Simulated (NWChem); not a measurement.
System: C$_{5}$H$_{5}$N; SMILES N1=C(CC1)C#C

NWChem input:

```
start job
memory heap 200 mb stack 900 mb global 1100 mb
geometry units angstroms noautosym nocenter noautoz
  C     -0.017611    -2.701456    -0.005896
  C     -0.071837    -1.489576    -0.001893
  C     -0.063074    -0.064390     0.000571
  N     -1.068023     0.748379    -0.000081
  C     -0.148510     1.903045     0.000134
  C      1.059370     0.937994     0.000600
  H      0.012984    -3.776023    -0.010431
  H     -0.264354     2.536740    -0.893957
  H     -0.265014     2.536482     0.894358
  H      1.696406     0.942764     0.898303
  H      1.696458     0.942013    -0.897071
end
basis spherical
  * library 6-31g*
end
dft
  xc m06-2x
  iterations 150
end
cosmo
  dielec 2.4
end
task dft energy
```

Parts of the log:

```
             Northwest Computational Chemistry Package (NWChem) 7.3.0
             --------------------------------------------------------

                             Geometry "geometry" -> ""
                             -------------------------

 Output coordinates in angstroms (scale by  1.889725989 to convert to a.u.)

  No.       Tag          Charge          X              Y              Z
 ---- ---------------- ---------- -------------- -------------- --------------
    1 C                    6.0000    -0.01761100    -2.70145600    -0.00589600
    2 C                    6.0000    -0.07183700    -1.48957600    -0.00189300
    3 C                    6.0000    -0.06307400    -0.06439000     0.00057100
    4 N                    7.0000    -1.06802300     0.74837900    -0.00008100
    5 C                    6.0000    -0.14851000     1.90304500     0.00013400
    6 C                    6.0000     1.05937000     0.93799400     0.00060000
    7 H                    1.0000     0.01298400    -3.77602300    -0.01043100
    8 H                    1.0000    -0.26435400     2.53674000    -0.89395700
    9 H                    1.0000    -0.26501400     2.53648200     0.89435800
   10 H                    1.0000     1.69640600     0.94276400     0.89830300
   11 H                    1.0000     1.69645800     0.94201300    -0.89707100

 Effective nuclear repulsion energy (a.u.)     194.2458571295

                                 NWChem DFT Module
                                 -----------------

 Summary of "ao basis" -> "ao basis" (spherical)
 ------------------------------------------------------------------------------
       Tag                 Description            Shells   Functions and Types
 ---------------- ------------------------------  ------  ---------------------
 C                           6-31g*                  6       14   3s2p1d
 N                           6-31g*                  6       14   3s2p1d
 H                           6-31g*                  2        2   2s

 in cosmo_initialize ...

 solvent parameters
 solvname_short: unkn
 solvname_long:  unknown
 dielec:        2.4000

          ---------------
          -cosmo- solvent
          ---------------
 Cosmo: York-Karplus, doi: 10.1021/jp992097l
 dielectric constant -eps-     =   2.40
 screen = (eps-1)/(eps    )    =   0.58333
 surface charge correction     = lagrangian

   van der Waals surface
 --------------------------

[...]

                                   COSMO solvation results
                                   -----------------------

                 gas phase energy =      -248.049344363950
                 sol phase energy =      -248.054814648274
 (electrostatic) solvation energy =         0.005470284324 (    3.43 kcal/mol)

                       DFT Final Molecular Orbital Analysis
                       ------------------------------------

 Vector   19  Occ=2.000000D+00  E=-3.529151D-01
              MO Center= -1.5D-01, -1.3D+00, -2.9D-03, r^2= 3.5D+00
   Bfn.  Coefficient  Atom+Function         Bfn.  Coefficient  Atom+Function
  ----- ------------  ---------------      ----- ------------  ---------------
    17      0.363757   2 C  px                3      0.361850   1 C  px
     7      0.232432   1 C  px               21      0.212203   2 C  px
    48      0.190662   4 N  s                59      0.186280   5 C  px
    45     -0.183584   4 N  px               74      0.129806   6 C  py
    49     -0.124073   4 N  px               46     -0.107748   4 N  py

 Vector   20  Occ=2.000000D+00  E=-3.306123D-01
              MO Center= -5.1D-01,  2.6D-01, -3.8D-04, r^2= 3.1D+00
   Bfn.  Coefficient  Atom+Function         Bfn.  Coefficient  Atom+Function
  ----- ------------  ---------------      ----- ------------  ---------------
    45      0.448207   4 N  px               49      0.336125   4 N  px
    73      0.238536   6 C  px               31     -0.218324   3 C  px
    48     -0.207986   4 N  s                76     -0.204190   6 C  s
     3      0.183430   1 C  px               59     -0.173604   5 C  px
    77      0.166201   6 C  px               17      0.148882   2 C  px

 Vector   21  Occ=2.000000D+00  E=-3.217129D-01
              MO Center= -3.2D-01, -7.5D-01, -2.2D-03, r^2= 4.0D+00
   Bfn.  Coefficient  Atom+Function         Bfn.  Coefficient  Atom+Function
  ----- ------------  ---------------      ----- ------------  ---------------
     5      0.333989   1 C  pz               47     -0.330718   4 N  pz
    19      0.274495   2 C  pz               51     -0.246321   4 N  pz
     9      0.221655   1 C  pz               33     -0.212557   3 C  pz
    23      0.182043   2 C  pz               37     -0.162502   3 C  pz
    88     -0.116598   8 H  s                90      0.116903   9 H  s

 Vector   22  Occ=0.000000D+00  E=-4.101073D-03
              MO Center= -3.2D-01, -5.5D-01, -1.2D-03, r^2= 3.7D+00
   Bfn.  Coefficient  Atom+Function         Bfn.  Coefficient  Atom+Function
  ----- ------------  ---------------      ----- ------------  ---------------
    51      0.417337   4 N  pz                9      0.398438   1 C  pz
    47      0.379747   4 N  pz               37     -0.352832   3 C  pz
    33     -0.333704   3 C  pz                5      0.298998   1 C  pz
    23     -0.244511   2 C  pz               19     -0.167183   2 C  pz
    88      0.164687   8 H  s                90     -0.164679   9 H  s

 Vector   23  Occ=0.000000D+00  E= 6.850276D-02
              MO Center= -2.6D-02, -1.6D+00, -3.2D-03, r^2= 3.5D+00
   Bfn.  Coefficient  Atom+Function         Bfn.  Coefficient  Atom+Function
  ----- ------------  ---------------      ----- ------------  ---------------
     7      0.618650   1 C  px               21     -0.532184   2 C  px
    76      0.490807   6 C  s                48     -0.465118   4 N  s
     3      0.380738   1 C  px               17     -0.361642   2 C  px
    63     -0.281174   5 C  px               35     -0.272650   3 C  px
    77     -0.203165   6 C  px               49     -0.170934   4 N  px

[...]
```

Level: M06-2X/6-31G* (spherical d), COSMO on the gas-phase geometry. Geometry: optimised at PBE0/def2-SVP. COSMO prints the solvation energy as gas minus solution, so a positive value is a stabilisation.
